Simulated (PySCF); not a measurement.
A PySCF script (with the pyscf-properties extension) for the NMR shieldings of SMILES CC(C1=PP=C(C)[P-]1)C, [C6H10P3]-, on a GFN2-xTB geometry:

```python
import basis_set_exchange as bse
import numpy as np
from pyscf import gto, dft
from pyscf.prop import nmr

atoms = """
C     3.663761    0.247172    0.503514
C     2.367896   -0.309608   -0.035416
P     2.415092   -1.702694   -1.072936
P     0.368482   -1.883318   -1.456105
C    -0.209806   -0.541736   -0.520375
C    -1.697667   -0.279491   -0.497918
C    -2.013454    1.085341   -1.107570
C    -2.237018   -0.356795    0.929272
P     0.875055    0.487042    0.381466
H     4.376632   -0.554648    0.694545
H     4.116389    0.933554   -0.216315
H     3.486318    0.797014    1.429054
H    -2.184549   -1.055887   -1.102394
H    -1.666206    1.124178   -2.138345
H    -1.498536    1.862112   -0.543395
H    -3.086834    1.282703   -1.088561
H    -1.740892    0.393186    1.544346
H    -2.030149   -1.337465    1.353660
H    -3.314316   -0.181410    0.951178
"""
names = dict.fromkeys(["C", "P", "H"], "pcSseg-1")
basis = {el: gto.basis.parse(bse.get_basis(n, elements=[el], fmt="nwchem")) for el, n in names.items()}
mol = gto.M(atom=atoms, basis=basis, charge=-1, verbose=0)
mf = dft.RKS(mol, xc="PBE0")
mf.grids.level = 2
mf.grids.alignment = dft.numint.BLKSIZE   # the property module wants whole blocks of grid points
mf.conv_tol = 1e-9
mf.kernel()

calc = nmr.RKS(mf)   # GIAO
C = mf.mo_coeff
Co = C[:, mf.mo_occ > 0]
resp = mf.gen_response(singlet=True, hermi=2)
def vind(x):   # induced exchange potential for any number of trial vectors
    d = np.einsum("pi,xij,qj->xpq", C, 2 * x.reshape(-1, C.shape[1], Co.shape[1]), Co, optimize=True)
    return np.einsum("xpq,pi,qj->xij", resp(d - d.transpose(0, 2, 1)), C, Co, optimize=True).ravel()
mo1, _ = nmr.rhf.solve_mo1(calc, with_cphf=vind)
sigma = calc.kernel(mo1)
for i, s in enumerate(sigma):   # ppm
    w = np.linalg.eigvalsh((s + s.T) / 2)
    print("%2d %-2s iso %8.1f  s11 %8.1f  s22 %8.1f  s33 %8.1f" % (i, mol.atom_pure_symbol(i), w.mean(), *w))
```

**Question.** What does it print?

**Answer.** 
```
 0 C  iso    160.7  s11    145.9  s22    150.6  s33    185.8
 1 C  iso    -12.1  s11   -173.2  s22      2.8  s33    134.2
 2 P  iso     64.9  s11   -121.9  s22    -22.7  s33    339.4
 3 P  iso     43.0  s11   -121.4  s22     -8.9  s33    259.1
 4 C  iso    -29.3  s11   -165.3  s22    -36.1  s33    113.4
 5 C  iso    143.3  s11    133.3  s22    137.9  s33    158.7
 6 C  iso    151.0  s11    129.9  s22    142.3  s33    180.8
 7 C  iso    151.8  s11    131.2  s22    144.0  s33    180.3
 8 P  iso     77.1  s11   -120.3  s22     13.9  s33    337.8
 9 H  iso     28.6  s11     23.1  s22     28.7  s33     33.9
10 H  iso     28.4  s11     25.0  s22     25.5  s33     34.8
11 H  iso     28.3  s11     22.1  s22     29.2  s33     33.7
12 H  iso     28.2  s11     23.5  s22     28.4  s33     32.6
13 H  iso     30.1  s11     26.6  s22     28.9  s33     34.9
14 H  iso     29.9  s11     25.7  s22     30.5  s33     33.6
15 H  iso     30.5  s11     26.5  s22     27.4  s33     37.7
16 H  iso     29.8  s11     25.5  s22     30.5  s33     33.6
17 H  iso     30.2  s11     26.7  s22     28.8  s33     34.9
18 H  iso     30.6  s11     26.4  s22     27.5  s33     37.7
```

These numbers come from an equivalent density-fitted implementation of the same equations, which agrees with the script to about 0.01 ppm for H and up to a few tenths of a ppm for heavy atoms, so last digits may differ.

**Question.** Turn these shieldings into chemical shifts. δ = σ(ref) − σ, references computed at the same level: 13C (186.93 ppm) and 1H (31.72 ppm) vs TMS; 31P (318.38 ppm) against H3PO4.

**Answer.** Averaging equivalent atoms: C 4: 216.3; C 1: 199.0; C 5: 43.6; C 6/7: 35.5; C 0: 26.2; P 3: 275.4; P 2: 253.4; P 8: 241.3; H 12: 3.53; H 9/10/11: 3.28; H 13/14/15/16/17/18: 1.53 ppm. Experimental scales use liquid or dissolved standards, which lie at an offset from isolated H3PO4.

Size and cost of the density-fitted run: 224 basis functions, of the order of 120 core-seconds.
